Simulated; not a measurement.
Reactions of CH$_{4}$GeSe, SMILES `[GeH3][CH]=[Se]`.

Isolated molecules relaxed with PBE0-D4/def2-TZVP; ΔE leaves out vibrations. CBS: MP2 limit from def2 TZ/QZ plus the TZ coupled-cluster correction, frozen cores. This one scheme is used for every species, atoms too. No spin–orbit coupling; open shells (•) take unrestricted orbitals. Spin–orbit coupling would lower the free atoms: a little for C; clearly for Ge, Se. Bonds to Br, Ge, Se are less sure, by a few kJ/mol each and by 10 to 20 or more in all where they break to atoms, as the def2 sets lack core-valence functions. Scalar relativity is left out up to krypton. Each species was taken in one conformer, which may not be the lowest.

```json
{"reaction": "`[GeH3][CH]=[Se]` + `CN([SiH3])[SiH2]O` → `[CH3][GeH2][CH]=[Se]` + `O[SiH2]N[SiH3]`", "HF/CBS(def2) (kJ/mol)": "-78"}
{"reaction": "`[GeH3][CH]=[Se]` → C• + Ge• + 4 H• + Se•", "HF/CBS(def2) (kJ/mol)": "1396"}
{"reaction": "`[GeH3][CH]=[Se]` + `CBO` → `CBOC=[Se]` + GeH₄", "HF/CBS(def2) (kJ/mol)": "28"}
{"reaction": "`[GeH3][CH]=[Se]` + `FC(F)Br` → `F[CH]([GeH3])Br` + `FC=[Se]`", "HF/CBS(def2) (kJ/mol)": "30"}
{"reaction": "`[GeH3][CH]=[Se]` + `CC(O)=S` → `CC(=S)[O][GeH3]` + `C=[Se]`", "HF/CBS(def2) (kJ/mol)": "-17"}
{"reaction": "`[GeH3][CH]=[Se]` + H₂Se → `[GeH3][SeH]` + `C=[Se]`", "HF/CBS(def2) (kJ/mol)": "-77"}
{"reaction": "`[GeH3][CH]=[Se]` + `OCC#CF` → `FC#C[CH2][GeH3]` + `OC=[Se]`", "HF/CBS(def2) (kJ/mol)": "-60"}
{"reaction": "`[GeH3][CH]=[Se]` + HBr → `[GeH3][Br]` + `C=[Se]`", "HF/CBS(def2) (kJ/mol)": "-111"}
{"reaction": "`[GeH3][CH]=[Se]` + `B[SiH2][SiH3]` → `[SiH3][SiH2][BH][GeH3]` + `C=[Se]`", "HF/CBS(def2) (kJ/mol)": "-1"}
{"reaction": "`[GeH3][CH]=[Se]` + HBr → `[Se]=CBr` + GeH₄", "HF/CBS(def2) (kJ/mol)": "38"}
```

Problem. Give the CCSD(T)/CBS values in the same order. (An estimate is asked.)

Solution. Computed: -81, 2052, 41, 18, -6, -64, -62, -86, -14, 31 kJ/mol.

Largest T1 diagnostic: 0.017, for `CBOC=[Se]`.

Wall times of runs on species here (2 to 14 atoms): PBE0-D4/def2-TZVP relaxation (23 runs), 2.4 s to 2.3 min each on 2 to 4 threads, plus one NVIDIA H100 GPU for one of the runs; PBE0-D4/def2-TZVP vibrational analysis (16 runs), 3.5 s to 4.2 min each on 2 to 4 threads. They ran on various AMD EPYC, Arm Neoverse and Intel Xeon processors (where recorded). Some hosts and some GPUs were shared, so the times are rough. The program was a development build.
